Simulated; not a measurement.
Pu, configuration [Rn] 5f4.5 7s2 7p1.5 (fractional occupations, a model configuration). All-electron calculation, scalar-relativistic Kohn-Sham, PBE, spin-unpolarised, spherical densities, finite nucleus; Fermi nuclear charge, rms radius 5.8948 fm. Program: a radial shooting solver on a logarithmic mesh with Libxc functionals.

Radial electron density D(r) = 4 pi r^2 rho(r):

r (bohr)  D(r) (e/bohr)
0.001981          55.52
0.002343          66.15
0.00275           77.24
0.003253          89.57
0.003817          101.5
0.004516          113.4
0.005299          123.4
0.006268          131.4
0.007356          135.8
0.008702          136.5
0.01021           133.6
0.01208           127.9
0.01418           122.4
0.01677           119.8
0.01984           123.7
0.02328           135.2
0.02754           153.7
0.03232           172.3
0.03823           184.7
0.04486           183.9
0.05307           170.3
0.06227           154.0
0.07367           147.2
0.08645           156.7
0.1023            174.2
0.12              178.9
0.142             159.3
0.1666            128.9
0.1971            111.2
0.2313            117.9
0.2736            130.3
0.321             122.4
0.3798            91.78
0.4457            61.82
0.5272            46.09
0.6236            42.22
0.7318            38.04
0.8657            29.49
1.016             21.28
1.202             15.55
1.41              11.98
1.668             8.536
1.958             5.432
2.316             3.048
2.718             1.848
3.215             1.336
3.773             1.090
4.463            0.8241
5.237            0.5463
6.195            0.2983
7.27             0.1423
8.6             0.05480
10.09           0.01805
11.94          0.004294
14.01         0.0008043

D(r) has 4 maxima, at r = 0.00823, 0.0411, 0.115, 0.282 bohr, and minima at 0.0166, 0.0725, 0.202 bohr, inside which lie 1.83, 10.82, 30.11 electrons.

Timing: the run behind this took 0.19 s of wall time on one thread (processor not recorded).
